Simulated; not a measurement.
Reactions of `CC(C)C(C)Cl`.

Program: an electronic-structure code. Geometries: PBE0-D4/def2-TZVP. ΔE: electronic, gas phase. CBS: MP2 limit from def2 TZ/QZ plus the TZ coupled-cluster correction, frozen cores. This one scheme is used for every species, atoms too. DFT in def2-TZVPP. B3LYP here is the variant with VWN-RPA as its local correlation; programs differ in this. Open shells (•) are unrestricted, without spin–orbit coupling. Spin–orbit coupling would lower the free atoms: a little for C, Cl. def2 core potentials past Kr. For In outer-core shells are correlated without core-valence functions, so the limit isn't a true one: a few kJ/mol of doubt a bond, and 10 to 20 or more in all where bonds break to atoms. One conformer a species, not always the lowest.

```
                                                                  reaction  CCSD(T)/CBS(def2) (eV)
                                     `CC(C)C(C)Cl` + H₂ → `CC(C)CCl` + CH₄                   -0.61
                            `CC(C)C(C)Cl` → `CCC(C)Cl` + `[CH2]` (triplet)                    4.54
                                     `CC(C)C(C)Cl` + H₂ → `CCC(C)Cl` + CH₄                   -0.68
                   `CC(C)C(C)Cl` + `CC[Si]Cl` → `CC(C)[Si]Cl` + `CCC(C)Cl`                       ?
                                               `CC(C)C(C)Cl` → `CC(C)CCCl`                    0.10
`CC(C)C(C)Cl` + `[NH2][In]([Cl])[Cl]` → `CC(C)[NH][In]([Cl])[Cl]` + `CCCl`                       ?
                                       `CC(C)C(C)Cl` + H₂ → `CCCl` + `CCC`                       ?
                                  `CC(C)C(C)Cl` + H₂O → `CC(C)C(C)O` + HCl                    0.29
                                        `CC(C)C(C)Cl` → 5 C• + Cl• + 11 H•                   68.47
```

Task: Fill in the missing values. (Estimate.)

Result: The calculation gave: `CC(C)C(C)Cl` + `CC[Si]Cl` → `CC(C)[Si]Cl` + `CCC(C)Cl`: +0.04 eV; `CC(C)C(C)Cl` + `[NH2][In]([Cl])[Cl]` → `CC(C)[NH][In]([Cl])[Cl]` + `CCCl`: +0.33 eV; `CC(C)C(C)Cl` + H₂ → `CCCl` + `CCC`: -0.44 eV.

Largest T1 diagnostic: 0.013, for `[NH2][In]([Cl])[Cl]`.

Wall times of runs on species here (2 to 18 atoms): PBE0-D4/def2-TZVPP single point (16 runs), 0.05 to 16 s each on 2 to 4 threads, plus one NVIDIA H100 GPU for 4 of the runs; PBE0-D4/def2-TZVP vibrational analysis (13 runs), 0.15 s to 5 min each on 2 to 4 threads, plus one NVIDIA H100 GPU for one of the runs. They ran on various AMD EPYC, Arm Neoverse and Intel Xeon processors (where recorded). Some hosts and some GPUs were shared with other jobs. The program was a development build.
